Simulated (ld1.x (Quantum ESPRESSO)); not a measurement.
Pseudopotential generation for Hg: TM, LDA (PZ), fully relativistic.

| Property | Result |
| --- | --- |
| Element | mercury (Hg) |
| Generator | ld1.x (Quantum ESPRESSO) 7.5 |
| Type | norm-conserving Troullier–Martins (Kleinman–Bylander form) |
| Functional | LDA (PZ) |
| Relativity | fully relativistic |
| Frozen core | [Kr] 4d10 |
| Valence charge | 34 |
| Reference configuration | 4f14 5s2 5p6 5d10 6s1 6p0 (charge +1) |
| Partial waves | 5s (bound): rc 1.50 bohr; 5p (bound): rc 0.55 bohr; 5d (bound): rc 1.75 bohr; 4f (bound): rc 0.50 bohr |
| Local potential | all-electron potential smoothed inside 0.95 bohr (lloc = -1) |
| Core correction | none |

Open shells are filled in proportion to 2j + 1 (rel_dist='average').

Occupied shells without a wave of their own: 6s. They enter only through the test configuration that unscreens the potential.

(1) Does this generation succeed?

Results:

(1) No. ld1.x (Quantum ESPRESSO) 7.5 stopped with "run_pseudo: Errors in PS-KS equation": the pseudo-atom solver did not find the valence states with the expected number of nodes, which is the usual sign of a ghost state. Before that it printed "Warning: n=2, l=0 expected 1 nodes, found 2".

The run behind this lasted 2.5 s of wall time on one thread (processor not recorded).
